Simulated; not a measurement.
Results of a calculation; reference values are marked as such.
Ionisation ladder of iridium, from Ir LXVII to Ir LXXVII. Each ion is in the ground configuration listed by NIST, and IE = E(next ion) - E(this ion), with E = 0 for the bare nucleus. Code: a radial shooting solver on a logarithmic mesh with Libxc functionals. Model: Dirac Kohn-Sham, relativistic LDA (MacDonald-Vosko exchange, VWN5 correlation), spin-unpolarised, spherical densities, finite nucleus; open shells fill j = l - 1/2 first; Fermi nuclear charge, rms radius 5.4032 fm.

Ir LXVII: configuration [Ne] 3s1; E (hartree) -12350.2792; IE, Delta-SCF (eV) 7845.1; <r> HOMO (bohr) 0.173; IE, NIST (eV) 7850; kind theory; error (eV) -4.9
Ir LXVIII: configuration [Ne]; E (hartree) -12061.9760; IE, Delta-SCF (eV) 17036.6; <r> HOMO (bohr) 0.0672; IE, NIST (eV) 17040; kind theory; error (eV) -3.4
Ir LXIX: configuration [He] 2s2 2p5; E (hartree) -11435.8924; IE, Delta-SCF (eV) 17390.1; <r> HOMO (bohr) 0.0668; IE, NIST (eV) 17390; kind theory; error (eV) +0.1
Ir LXX: configuration [He] 2s2 2p4; E (hartree) -10796.8192; IE, Delta-SCF (eV) 17745.3; <r> HOMO (bohr) 0.0664; IE, NIST (eV) 17770; kind theory; error (eV) -24.7
Ir LXXI: configuration [He] 2s2 2p3; E (hartree) -10144.6908; IE, Delta-SCF (eV) 18101.9; <r> HOMO (bohr) 0.0660; IE, NIST (eV) 18120; kind theory; error (eV) -18.1
Ir LXXII: configuration [He] 2s2 2p2; E (hartree) -9479.4593; IE, Delta-SCF (eV) 20237; <r> HOMO (bohr) 0.0580; IE, NIST (eV) 20210; kind theory; error (eV) +27.1
Ir LXXIII: configuration [He] 2s2 2p1; E (hartree) -8735.7597; IE, Delta-SCF (eV) 20644; <r> HOMO (bohr) 0.0576; IE, NIST (eV) 20650; kind theory; error (eV) -6.4
Ir LXXIV: configuration [He] 2s2; E (hartree) -7977.1199; IE, Delta-SCF (eV) 21207; <r> HOMO (bohr) 0.0701; IE, NIST (eV) 21200; kind theory; error (eV) +7.0
Ir LXXV: configuration [He] 2s1; E (hartree) -7197.7762; IE, Delta-SCF (eV) 21514; <r> HOMO (bohr) 0.0699; IE, NIST (eV) 21556.6; kind theory; error (eV) -42.5
Ir LXXVI: configuration [He]; E (hartree) -6407.1481; IE, Delta-SCF (eV) 86462; <r> HOMO (bohr) 0.0174; IE, NIST (eV) 86442.4; kind theory; error (eV) +19.9
Ir LXXVII: configuration 1s1; E (hartree) -3229.7171; IE, Delta-SCF (eV) 87885; <r> HOMO (bohr) 0.0173; IE, NIST (eV) 88114; kind theory; error (eV) -228.5

Reference values: NIST Atomic Spectra Database (exp. = measured, semi-emp. = semi-empirical, theory = theoretical value adopted there). Errors are taken from the NIST values before rounding. The ionisation energy per charge of the ion left behind rises most, in proportion, at Ir LXXVI ([He]), from 286.85 to 1137.7 eV. Spin polarisation and multiplet splitting are left out, so open shells lie too high by an amount that depends on their filling.

Beside tabulated values, note that spin-unpolarised runs miss the spin-polarisation part of the exchange energy of open shells.

Time and hardware: 11 timed runs behind this needed 0.02 to 0.04 s of wall time each (median 0.03 s), on one thread (processor not recorded).
